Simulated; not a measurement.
Consider the cleavage of the Si–B bond: `C[SiH2]B(F)F` + `BN[SiH3]` → `BN([SiH3])[SiH2]C` + `FBF`.

Gas-phase electronic energies from the program, PBE0-D4/def2-TZVP geometries. CCSD(T)/CBS is the MP2 limit (def2-TZVPP, def2-QZVPP) plus CCSD(T) − MP2 in def2-TZVPP, frozen cores. This one scheme is used for every species. Functionals use def2-TZVPP. B3LYP here is the variant with VWN-RPA as its local correlation; programs differ in this. Each species was taken in one conformer, which may not be the lowest.

Question: Is it downhill or uphill in electronic energy at CCSD(T)/CBS, and by how much? (Estimate.)

Answer: the program gave: Downhill: ΔE = -17.9 kcal/mol.

Question: What do these levels give: r2SCAN-D4, PBE0-D4, ωB97M-V, PBE0, B3LYP, MP2/def2-TZVPP, CCSD/def2-TZVPP, CCSD(T)/def2-TZVPP, HF/def2-QZVPP, MP2/def2-QZVPP, MP2/CBS(def2), CCSD/CBS(def2)? (Best estimate.)

Answer: The calculation gave: r2SCAN-D4 -15.9, PBE0-D4 -14.9, ωB97M-V -17.4, PBE0 -13.3, B3LYP -14.1, MP2/def2-TZVPP -20.2, CCSD/def2-TZVPP -17.6, CCSD(T)/def2-TZVPP -17.7, HF/def2-QZVPP -18.6, MP2/def2-QZVPP -20.5, MP2/CBS(def2) -20.4, CCSD/CBS(def2) -17.8 kcal/mol.

Largest T1 diagnostic among the species: 0.013.

The D4 term adds −2.8 kcal/mol with B3LYP and −1.6 kcal/mol with PBE0; it sums over pairs of atoms, weighted by their polarisabilities, and B3LYP, whose exchange is more repulsive, gets the larger term. From PBE to PBE0 (25 % exact exchange), in def2-TZVPP and without D4, ΔE moves by −1.9 kcal/mol.

Wall times of runs on species here (4 to 15 atoms): PBE0-D4/def2-TZVPP single point (4 runs), 0.6 to 3 s each on 2 to 4 threads, plus one NVIDIA H100 GPU for one of the runs; CCSD(T)/def2-QZVPP single point, 46 s on 2 threads. They ran on AMD EPYC 7R13 or Arm Neoverse V2 (where recorded). Some hosts and some GPUs were shared with other jobs. The program was a development build.
